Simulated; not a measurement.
These are frozen-core CCSD(T)/def2-TZVPP // B3LYP-D3(BJ)/def2-TZVP values and carry that method's errors.

Input:
```yaml
crystal:
  periodic: [false, false, false]
  atoms:
    - { symbol: N, position_ang: [1.340673, -0.240738, 0.717718] }
    - { symbol: C, position_ang: [0.323995, -0.270804, -0.302191] }
    - { symbol: C, position_ang: [-0.563353, 0.934234, -0.414139] }
    - { symbol: C, position_ang: [-1.101469, -0.350418, 0.160142] }
    - { symbol: H, position_ang: [1.594935, -1.177205, 1.00955] }
    - { symbol: H, position_ang: [2.179973, 0.219464, 0.385192] }
    - { symbol: H, position_ang: [0.550064, -0.782917, -1.235942] }
    - { symbol: H, position_ang: [-0.894666, 1.239108, -1.397505] }
    - { symbol: H, position_ang: [-0.368455, 1.74197, 0.277612] }
    - { symbol: H, position_ang: [-1.801736, -0.926357, -0.429472] }
    - { symbol: H, position_ang: [-1.259961, -0.386338, 1.229035] }
basis:
  gaussian: { orbitals: def2-TZVPP }
correlation:
  method: ccsd_t
```

Output:

```
Functional definition: HF
1299 factors; integrals over basis functions are off by at most 8.9e-4 eV
mean field evaluation 1: about -4680.9411 eV, gradient 3.8e1 eV
mean field evaluation 2: about -4680.9445 eV, gradient 3.8e1 eV
mean field evaluation 4: about -4684.5346 eV, gradient 3.7e0 eV
mean field evaluation 8: about -4684.5779 eV, gradient 2.2e-1 eV
mean field evaluation 16: about -4684.5754 eV, gradient 6.1e-1 eV
mean field -4684.57807840 eV, -172.1550690603 hartree, gradient 4.5e-6 eV, S^2 0.000000; 0 other end points of the search recorded, 0 dependent functions left out
4 core orbitals not correlated
reference -4684.57807840 eV, -172.1550690603 hartree; 12, 12 occupied and 206, 206 virtual orbitals, 1299 factors
second order -19.72148562 eV of doubles, -0.00000000 eV of singles
cycle   1  -20.11423226 eV  change   -3.9e-1 eV  update   8.0e-2
cycle   2  -20.56795164 eV  change   -4.5e-1 eV  update   2.2e-2
cycle   3  -20.63411721 eV  change   -6.6e-2 eV  update   8.6e-3
cycle   4  -20.63170970 eV  change    2.4e-3 eV  update   1.9e-3
cycle   5  -20.63267437 eV  change   -9.6e-4 eV  update   7.9e-4
cycle   6  -20.63288189 eV  change   -2.1e-4 eV  update   2.2e-4
cycle   7  -20.63279352 eV  change    8.8e-5 eV  update   9.2e-5
cycle   8  -20.63278050 eV  change    1.3e-5 eV  update   3.5e-5
cycle   9  -20.63277983 eV  change    6.7e-7 eV  update   1.2e-5
perturbative correction -0.84110498 eV, -0.0309100379 hartree
Total energy: -4706.05196321 eV, -172.9442197715 hartree
```

Cost: roughly 80 core-seconds.
